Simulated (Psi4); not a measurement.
HO$_{4}$Re, charge -1, doublet (typed; the unrestricted solution is spin-contaminated), at a GFN2-xTB geometry (such geometries of metal compounds can be far from the true shape) (the multiplicity is a formal guess) (core potentials on Re) (a gas-phase anion, which may not be bound at this level), with bond 3-1 at 2.0 times its length.

Here is a job for Psi4.
```
memory 2 GB

molecule mol {
-1 2
Re    0.035786   -0.028833   -0.103133
O     1.122646    0.966998   -0.913134
O     1.238723   -0.849266    3.162385
O    -0.618858   -1.380019   -0.861275
O    -1.333723    1.011122    0.972587
H    -1.142535    0.890027    1.912513
}

set {
  basis def2-svp
  reference uks
}

energy('svwn')
print_variables()
```

What is the computed number of basis functions (Psi4 with SVWN/def2-SVP)?

93

What nuclear repulsion energy does SVWN/def2-SVP give?

193.1910 Eh

Estimate the total energy that SVWN/def2-SVP returns for this input.

-10293.0014 eV

A gas-phase anion may not be bound at this level; its values then depend on the basis.

These values belong to the state on which the SCF converged, which isn't shown to be the lowest.
